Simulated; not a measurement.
Reaction R1 → P1, each structure at its B3LYP-D3(BJ)/def2-TZVP stationary point, reached from a drawn start; harmonic modes at that level show minima.
R1, BClH6OSi (SMILES BO[SiH3].Cl) (charge 0, multiplicity 1):
```csv
atom,x (Å),y (Å),z (Å)
Si,-1.3521,0.2814,0.3128
O,0.2790,0.0234,0.0184
B,1.3973,0.5690,0.5563
H,-1.9291,-1.0057,0.7425
H,-1.9605,0.7304,-0.9532
H,-1.4959,1.3077,1.3663
H,1.2976,1.4008,1.4101
H,2.4509,0.1898,0.1482
Cl,0.6900,-2.2004,-2.2636
H,0.6227,-1.2963,-1.3379
```
P1, BClH6OSi (SMILES BO.[SiH3]Cl) (charge 0, multiplicity 1, Z-matrix in Å and degrees):
```
Si
H 1 1.4728
H 1 1.4733 2 111.46
H 1 1.4748 2 111.12 3 -124.43
Cl 1 2.0825 2 108.09 4 -117.20
H 5 2.4092 1 98.43 2 -86.19
O 6 0.9679 5 162.78 1 22.39
B 7 1.3461 6 113.70 5 16.48
H 8 1.1926 7 117.47 6 179.94
H 8 1.1998 9 121.89 7 -179.80
```

P less R. No zero-point or thermal terms. One arrangement of each flexible species, with no search for the lowest. No counterpoise correction.

Codes used: unnamed code (Gaussian basis) for Hartree–Fock, density functionals and correlated methods. No computed number here is a measurement.

Problem. One of these levels gives -18.9 kJ/mol for the reaction energy. Name it.
A. B3LYP/def2-TZVPPD
B. BHLYP/def2-TZVPPD
C. revPBE/def2-TZVPPD
D. SVWN5/def2-TZVPPD

Solution. C, revPBE/def2-TZVPPD. The others give -11.8 (SVWN5/def2-TZVPPD), -6.5 (B3LYP/def2-TZVPPD), -3.5 (BHLYP/def2-TZVPPD)

The program is an electronic-structure code.
